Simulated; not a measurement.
Consider the substitution at a C–B bond: `CB1B[SiH2]1` + `N[Si](O)(O)O` → `CO[Si](N)(O)O` + `B1B[SiH2]1`.

Calculated with an electronic-structure code (gas phase, PBE0-D4/def2-TZVP geometries, no zero-point term in ΔE). CCSD(T)/CBS adds triple-zeta CCSD(T) − MP2 to the extrapolated MP2 energy (def2 sets, frozen cores). Functionals use def2-TZVPP. Each species was taken in one conformer, which may not be the lowest.

| level | ΔE (kcal/mol) | difference from CCSD(T)/CBS |
| --- | --- | --- |
| PBE-D4 | 26.5 | 1.1 |
| PBE0-D4 | 26.5 | 1.1 |
| B2PLYP | 26.2 | 0.8 |
| PBE | 26.6 | 1.2 |
| r2SCAN | 27.0 | 1.6 |
| SCS-MP2/def2-TZVPP | 24.9 | -0.5 |
| CCSD(T)/def2-TZVPP | 25.4 | 0.0 |
| MP2/def2-QZVPP | 26.2 | 0.8 |
| SCS-MP2/def2-QZVPP | 24.8 | -0.6 |
| MP2/CBS(def2) | 26.2 | 0.8 |
| CCSD(T)/CBS | 25.4 | 0 |

Largest T1 diagnostic among the species: 0.015.

CCSD(T)/CBS has its own doubt, a few kJ/mol and more with outer-core shells, so smaller differences from it don't rank the levels.

Wall times of runs on species here: PBE0-D4/def2-TZVP vibrational analysis (3 runs), 36 s to 2 min each. They ran on 2 to 4 threads of AMD EPYC 9R45 or Arm Neoverse V2. Shared hosts; development build.
